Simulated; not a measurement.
Values are calculated unless marked as measured or tabulated.
Fr31+, 56 electrons, occupied as [Kr] 4d10 4f10.

Code: a radial shooting solver on a logarithmic mesh with Libxc functionals. Model: Dirac Kohn-Sham, PBE, spin-unpolarised, spherical densities, point nucleus; open shells fill j = l - 1/2 first.

Energy parts (Ry):
| part | energy |
|---|---|
| total | -47715.0205 |
| kinetic | 57081.5616 |
| electron-nucleus | -117752.7010 |
| Hartree | 13743.3812 |
| exchange-correlation | -787.2622 |

Orbitals (lengths in bohr, moments of r in powers of bohr; <r^-3> diverges for s and p1/2):
[
 {"orbital": "1s1/2", "occ.": "2", "eigenvalue (Ry)": "-7513.658", "<r^-3>": "-", "<r^2>": "0.0003051"},
 {"orbital": "2s1/2", "occ.": "2", "eigenvalue (Ry)": "-1433.338", "<r^-3>": "-", "<r^2>": "0.004537"},
 {"orbital": "2p1/2", "occ.": "2", "eigenvalue (Ry)": "-1382.179", "<r^-3>": "-", "<r^2>": "0.003162"},
 {"orbital": "2p3/2", "occ.": "4", "eigenvalue (Ry)": "-1168.134", "<r^-3>": "28890", "<r^2>": "0.004334"},
 {"orbital": "3s1/2", "occ.": "2", "eigenvalue (Ry)": "-407.8499", "<r^-3>": "-", "<r^2>": "0.02924"},
 {"orbital": "3p1/2", "occ.": "2", "eigenvalue (Ry)": "-384.7682", "<r^-3>": "-", "<r^2>": "0.02641"},
 {"orbital": "3p3/2", "occ.": "4", "eigenvalue (Ry)": "-335.9637", "<r^-3>": "7035", "<r^2>": "0.03255"},
 {"orbital": "3d3/2", "occ.": "4", "eigenvalue (Ry)": "-298.9088", "<r^-3>": "1244", "<r^2>": "0.02458"},
 {"orbital": "3d5/2", "occ.": "6", "eigenvalue (Ry)": "-288.7248", "<r^-3>": "987.3", "<r^2>": "0.02623"},
 {"orbital": "4s1/2", "occ.": "2", "eigenvalue (Ry)": "-149.7752", "<r^-3>": "-", "<r^2>": "0.1322"},
 {"orbital": "4p1/2", "occ.": "2", "eigenvalue (Ry)": "-139.5249", "<r^-3>": "-", "<r^2>": "0.1319"},
 {"orbital": "4p3/2", "occ.": "4", "eigenvalue (Ry)": "-126.3737", "<r^-3>": "1929", "<r^2>": "0.1569"},
 {"orbital": "4d3/2", "occ.": "4", "eigenvalue (Ry)": "-109.8969", "<r^-3>": "322.9", "<r^2>": "0.1544"},
 {"orbital": "4d5/2", "occ.": "6", "eigenvalue (Ry)": "-107.3470", "<r^-3>": "251.5", "<r^2>": "0.1619"},
 {"orbital": "4f5/2", "occ.": "6", "eigenvalue (Ry)": "-86.08502", "<r^-3>": "62.96", "<r^2>": "0.1473"},
 {"orbital": "4f7/2", "occ.": "4", "eigenvalue (Ry)": "-85.40163", "<r^-3>": "59.61", "<r^2>": "0.1505"}
]

The highest occupied level is 4f7/2 at -1161.9 eV. For comparison, the ionisation energy in NIST's Atomic Spectra Database is 1180 eV (theoretical). In exact Kohn-Sham theory the highest level is minus the ionisation energy, but local and semilocal functionals leave it too shallow, through self-interaction and a potential that decays too fast; potentials with the right tail come closer. The density falls to 0.001 e/bohr^3 at r = 1.15 bohr.

Beside tabulated values, note that spin-unpolarised runs miss the spin-polarisation part of the exchange energy of open shells.

Timing: the run behind this took 0.13 s on one thread of Intel Xeon Platinum 8488C. The host was shared with other jobs.
